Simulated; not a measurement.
Species: Cm III. Configuration: [Rn] 5f8.

Method: non-relativistic Kohn-Sham, PBE, spin-unpolarised, spherical densities, point nucleus; relativity is left out, which matters for an element this heavy; computed with a radial shooting solver on a logarithmic mesh with Libxc functionals.

Energy parts (eV):
| part | energy |
|---|---|
| total | -772713.43 |
| kinetic | 772564.37 |
| electron-nucleus | -1832283.28 |
| Hartree | 299705.03 |
| exchange-correlation | -12699.55 |

Orbitals (lengths in bohr, moments of r in powers of bohr; <r^-3> diverges for s and p1/2; r(max) is where P^2 peaks):
orbital  occ.  eigenvalue (eV)   r(max)  <r^-3>
1s          2        -109755.4  0.01046       -
2s          2        -19208.39  0.05651       -
2p          6        -18611.98  0.04371   32140
3s          2        -4913.970   0.1523       -
3p          6        -4619.497   0.1426    7344
3d         10        -4069.346   0.1109    1343
4s          2        -1272.835   0.3304       -
4p          6        -1134.801   0.3267    1936
4d         10        -876.8788   0.3135   326.9
4f         14        -517.8212   0.2637   86.22
5s          2        -284.9233   0.6718       -
5p          6        -230.0431   0.6900   477.6
5d         10        -133.3837   0.7348   67.87
6s          2         -48.9360    1.451       -
6p          6         -34.0721    1.594   69.77
5f          8         -22.6847   0.8821   9.373

The highest occupied level is 5f at -22.685 eV. The electron density at the nucleus is 6.395e+05 e/bohr^3. Summed over all electrons, <r^2> = 57.38 bohr^2, which gives a Langevin (diamagnetic) susceptibility term of -45.4 x 10^-6 cm^3/mol. Virial ratio -V/T = 2.00019. The density falls to 0.001 e/bohr^3 at r = 3.67 bohr. For comparison, the ionisation energy in NIST's Atomic Spectra Database is 20.1 eV (semi-empirical). In exact Kohn-Sham theory the highest level is minus the ionisation energy, but local and semilocal functionals leave it too shallow, through self-interaction and a potential that decays too fast; potentials with the right tail come closer.

Beside tabulated values, note that spin-unpolarised runs miss the spin-polarisation part of the exchange energy of open shells.

Time and hardware: the run behind this took 0.13 s of wall time on one thread (processor not recorded).
